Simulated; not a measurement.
Mt LXI, configuration [Kr] 4d10 5s2 5p1 (not the ground configuration). Calculated with a radial shooting solver on a logarithmic mesh with Libxc functionals: scalar-relativistic Kohn-Sham, SCAN, spin-polarised, spherical densities, finite nucleus; open shells are filled with parallel spins first (spin-orbit coupling, left out, can overturn this in heavy ions); meta-GGA in the generalised Kohn-Sham scheme; Fermi nuclear charge, rms radius 6.02 fm (estimated from 0.836 A^(1/3) + 0.57 fm).

Unscreened Slater integrals over Kohn-Sham orbitals (hartree). They are taken over the spin-up orbitals.

integral     value
F0(5p,5p)   2.0469
F2(5p,5p)   1.0794
F0(5p,5s)   2.1240
G1(5p,5s)   1.3628
F0(5p,4d)   2.4500
F2(5p,4d)  0.89725
G1(5p,4d)  0.25012
G3(5p,4d)  0.25917
F0(5p,4p)   2.4529
F2(5p,4p)  0.89679
G0(5p,4p)  0.19826
G2(5p,4p)  0.25467
F0(5s,5s)   2.2172
F0(5s,4d)   2.6009
G2(5s,4d)  0.33231
F0(5s,4p)   2.6037
G1(5s,4p)  0.28914
F0(4d,4d)   3.5748
F2(4d,4d)   1.8112
F4(4d,4d)   1.2342
F0(4d,4p)   3.5759
F2(4d,4p)   1.8184
G1(4d,4p)   2.2645
G3(4d,4p)   1.4496
F0(4p,4p)   3.5884
F2(4p,4p)   1.8534

Derived for the open shells (J is the average intra-shell exchange parameter used in DFT+U). 5p: J = F2/5 = 0.2159 hartree.

Timing: the calculation behind this took 0.32 s of wall time on one thread (processor not recorded).
